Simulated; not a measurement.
Results of a calculation; reference values are marked as such.
Neutral uranium, configuration [Rn] 5f2 6d1 7s2 7p1 (not the ground configuration). Code: a radial shooting solver on a logarithmic mesh with Libxc functionals. Model: Dirac Kohn-Sham, LDA (Slater exchange, Perdew-Wang correlation), spin-unpolarised, spherical densities, point nucleus; open shells fill j = l - 1/2 first.

Radial electron density D(r) = 4 pi r^2 rho(r):

r (bohr)   D(r) (e/bohr)
0.0005464          10.33
0.0007585          16.14
0.001045           24.60
0.00145            37.09
0.002013           54.31
0.002794           76.39
0.003848           101.0
0.005342           125.0
0.007415           140.5
0.01029            141.0
0.01418            130.2
0.01968            125.9
0.02732            146.9
0.03762            175.2
0.05222            168.0
0.0725             143.8
0.1006             164.6
0.1386             160.8
0.1924             109.2
0.2671             121.4
0.3708             99.09
0.5106             48.58
0.7088             36.99
0.9839             21.66
1.366              11.63
1.881              6.271
2.611              2.505
3.625              1.290
4.992             0.5832
6.929             0.1340
9.619            0.01391
13.35          0.0005556

D(r) has 4 maxima, at r = 0.00884, 0.0421, 0.117, 0.292 bohr, and minima at 0.0180, 0.0743, 0.208 bohr, inside which lie 2.07, 10.90, 30.14 electrons.

Run time: the run behind this took 0.3 s on one thread (processor not recorded).
